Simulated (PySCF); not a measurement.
# Worked example: chemical shift, span and skew from a shielding tensor

Al(H)2(F)(SH2) (AlFH4S), SMILES S.[F][AlH2] (of its parts, which are bonded in the computed structure), neutral, multiplicity 1. Atoms are numbered in the order given.

```xyz
7

Al     0.6132    -0.9487     0.0000
H      1.3602    -0.9880     1.3906
H      1.3602    -0.9880    -1.3906
F     -0.9712    -1.4956     0.0000
S     -0.0062     1.5555     0.0000
H     -0.9261     1.4406     0.9746
H     -0.9261     1.4406    -0.9746
```
Charge 0, spin multiplicity 1.

Coordinates come from a B3LYP-D3(BJ)/def2-TZVP optimisation.

GIAO shieldings from PBE0/pcSseg-2 run with PySCF, non-relativistic, no solvent. The symmetric part of the tensor of F4 has the principal values 303.5, 367.4, 392.1 ppm. The same nucleus in CFCl3 has σ = 165.8 ppm at this level (PySCF, at its B3LYP-D3(BJ)/def2-TZVP geometry).

Work out the isotropic shielding, the ¹⁹F shift against CFCl3, the span and the skew.


σ(iso) = (σ11 + σ22 + σ33)/3 = 354.3 ppm. δ = σ(ref) − σ(iso) = 165.8 − (354.3) = -188.5 ppm.
Span Ω = σ33 − σ11 = 88.6 ppm. Skew κ = 3(σ(iso) − σ22)/Ω = -0.44. Tumbling in solution averages the tensor to δ; in a static solid the shielding alone would spread this spin-1/2 line over Ω.
